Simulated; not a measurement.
Abridged output of a molecular run:

```
Functional definition: HF
1620 factors; integrals over basis functions are off by at most 1.1e-3 eV
mean field evaluation 1: about -13010.2506 eV, gradient 4.5e1 eV
mean field evaluation 2: about -13010.5104 eV, gradient 4.5e1 eV
mean field evaluation 4: about -13015.4201 eV, gradient 5.0e0 eV
mean field evaluation 8: about -13015.5188 eV, gradient 4.3e-1 eV
mean field evaluation 16: about -13015.5204 eV, gradient 1.6e-6 eV
mean field -13015.52037123 eV, -478.3115514060 hartree, gradient 1.6e-6 eV, S^2 0.000000; 0 other end points of the search recorded, 0 dependent functions left out
9 core orbitals not correlated: weight in the atoms' cores, before any rotation towards them, 1.000 or more for the frozen orbitals, at most 0.000 for the correlated occupied ones
reference -13015.52037123 eV, -478.3115514060 hartree; 15, 15 occupied and 254, 254 virtual orbitals, 1620 factors
second order -23.91075271 eV of doubles, -0.00000000 eV of singles
cycle   1  -24.38543060 eV  change   -4.7e-1 eV  update   1.1e-1
cycle   2  -25.00361054 eV  change   -6.2e-1 eV  update   3.3e-2
cycle   3  -25.14222038 eV  change   -1.4e-1 eV  update   1.7e-2
cycle   4  -25.13060665 eV  change    1.2e-2 eV  update   4.4e-3
cycle   5  -25.12997808 eV  change    6.3e-4 eV  update   2.1e-3
cycle   6  -25.13021690 eV  change   -2.4e-4 eV  update   5.8e-4
cycle   7  -25.12989154 eV  change    3.3e-4 eV  update   2.4e-4
cycle   8  -25.12984572 eV  change    4.6e-5 eV  update   7.5e-5
cycle   9  -25.12986409 eV  change   -1.8e-5 eV  update   3.0e-5
perturbative correction -1.07085220 eV, -0.0393530924 hartree
Total energy: -13041.72108752 eV, -479.2744099701 hartree
```

Its atoms:

```xyz
13

C     1.513   -0.302   -1.412
Si   -0.224   -0.566   -0.805
C    -0.423    0.194    0.925
N     0.621    0.149    1.661
N    -1.658    0.656    1.290
H     1.694   -0.836   -2.347
H     1.708    0.760   -1.573
H     2.210   -0.662   -0.653
H    -0.565   -2.011   -0.712
H    -1.234    0.068   -1.706
H     0.458    0.535    2.595
H    -2.336    0.862    0.577
H    -1.764    1.151    2.161
```

(1) Which basis set was used?
A. def2-TZVPP
B. cc-pV(D+d)Z
C. def2-SVPD
D. def2-SVP

(2) Write the keys of the input that set method, charge and spin (a neutral closed shell needs none for the last two).

Answers

(1) A. It gives 278 functions.

(2) 
```yaml
correlation: {method: ccsd_t}
```

Wall-clock time of a run on this molecule (13 atoms): CCSD(T)/def2-TZVPP single point, 3.7 min. It ran on 4 threads of Arm Neoverse V1. The host was shared with other jobs. The program was a development build.
